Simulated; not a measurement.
The numbers below are computed, except where a source is named.
All-electron atom: Rb+ in [Ar] 3d10 4s2 4p5 4f1 (not the ground configuration). Code: a radial shooting solver on a logarithmic mesh with Libxc functionals. Model: scalar-relativistic Kohn-Sham, PBEsol, spin-polarised, spherical densities, finite nucleus; open shells are filled with parallel spins first (spin-orbit coupling, left out, can overturn this in heavy ions); Fermi nuclear charge, rms radius 4.2036 fm.

Unscreened Slater integrals over Kohn-Sham orbitals (eV). They are taken over the spin-up orbitals. Empty in this configuration: 5s.

\begin{tabular}{lr}
integral & value \\ \hline
F0(4f,4f) & 2.8938 \\
F2(4f,4f) & 1.6266 \\
F4(4f,4f) & 1.0922 \\
F6(4f,4f) & 0.81080 \\
F0(4f,4p) & 3.6103 \\
F2(4f,4p) & 0.30298 \\
G2(4f,4p) & 0.048052 \\
G4(4f,4p) & 0.030880 \\
F0(4f,4s) & 3.6122 \\
G3(4f,4s) & 0.021378 \\
F0(4f,3d) & 3.6145 \\
F2(4f,3d) & 0.036302 \\
F4(4f,3d) & 0.0023918 \\
G1(4f,3d) & 0.0012088 \\
G3(4f,3d) & 0.00067455 \\
G5(4f,3d) & 0.00045730 \\
F0(4f,5s) & 3.5262 \\
G3(4f,5s) & 0.53464 \\
F0(4p,4p) & 15.016 \\
F2(4p,4p) & 7.9083 \\
F0(4p,4s) & 15.995 \\
G1(4p,4s) & 10.745 \\
F0(4p,3d) & 19.501 \\
F2(4p,3d) & 4.1999 \\
G1(4p,3d) & 1.3834 \\
G3(4p,3d) & 1.2972 \\
F0(4p,5s) & 7.9728 \\
G1(4p,5s) & 0.67882 \\
F0(4s,4s) & 17.226 \\
F0(4s,3d) & 21.954 \\
G2(4s,3d) & 1.8485 \\
F0(4s,5s) & 8.1053 \\
G0(4s,5s) & 0.41495 \\
F0(3d,3d) & 47.428 \\
F2(3d,3d) & 22.914 \\
F4(3d,3d) & 14.459 \\
F0(3d,5s) & 8.6886 \\
G2(3d,5s) & 0.22550 \\
F0(5s,5s) & 6.3595 \\
\end{tabular}

Derived for the open shells (J is the average intra-shell exchange parameter used in DFT+U). 4p: J = F2/5 = 1.582 eV. 4f: F4/F2 = 0.671, F6/F2 = 0.498, J = (286 F2 + 195 F4 + 250 F6)/6435 = 0.1369 eV.

Timing: the run behind this took 0.29 s (wall time) on one thread (processor not recorded).
